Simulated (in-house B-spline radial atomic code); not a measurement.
Excitations of Ac³⁺ by several methods

Full response, energies in eV; labels give the largest channel, * marks a mixed state, a dash one above the method's threshold, and an imaginary frequency an unstable closed-shell reference. Computed with a B-spline radial code for spherical atoms: linear response of the closed shell [Xe] 4f14 5d10 6s2 6p6 with each method's own kernel (bare exchange for TDHF, static screening on G0W0 levels for BSE, the adiabatic kernel for functionals); scalar-relativistic (spin-free one-electron X2C), finite nucleus, no spin-orbit coupling, no double excitations, S, P, D and F terms only; shells from n = 4 respond. Only terms of natural parity with L up to 3 were computed.

Spin-orbit coupling is strong here, so these LS terms don't match observed levels.

```csv
method,6p → 6d 3P,6p → 5f 3D,6p → 6d 3F,α (bohr³)
TDHF,19.231,20.674,19.768,9.81
BSE on G0W0@HF,19.888,20.832,20.422,9.473
LDA VWN5,19.543,19.552,19.918,9.914
PBE,19.171,19.260,19.478,10.01
PBE0,19.349,19.680,19.724,9.907
B3LYP (VWN-RPA),19.347,19.687,19.639,9.937
CAM-B3LYP,?,?,?,?
LC-wPBE,19.372,19.694,19.698,9.875
wB97X,19.725,19.671,19.938,9.982
HSE06,19.304,19.647,19.667,9.942
BHandHLYP,?,?,?,?
BLYP,19.133,19.328,19.362,10.03
PBEsol,19.266,19.353,19.631,9.958
BP86,19.281,19.329,19.562,9.98
LDA exchange-only,18.727,19.340,19.322,10.1
B97-1,19.672,19.646,19.931,9.93
RPBE,19.114,19.202,19.390,10.03
OLYP,19.120,19.047,19.412,9.918
```

Problem. What does CAM-B3LYP give?

Solution. 6p → 6d 3P: 19.404; 6p → 5f 3D: 19.826; 6p → 6d 3F: 19.706; α: 9.9 (eV, bohr³).

Problem. What does BHandHLYP give?

Solution. 6p → 6d 3P: 19.454; 6p → 5f 3D: 20.132; 6p → 6d 3F: 19.811; α: 9.851 (eV, bohr³).

Timing: 15 timed runs behind this took 3.9 to 12 s of wall time each (median 5.5 s), on one thread of Intel Xeon Platinum 8488C (Sapphire Rapids). The hosts were shared with other jobs.
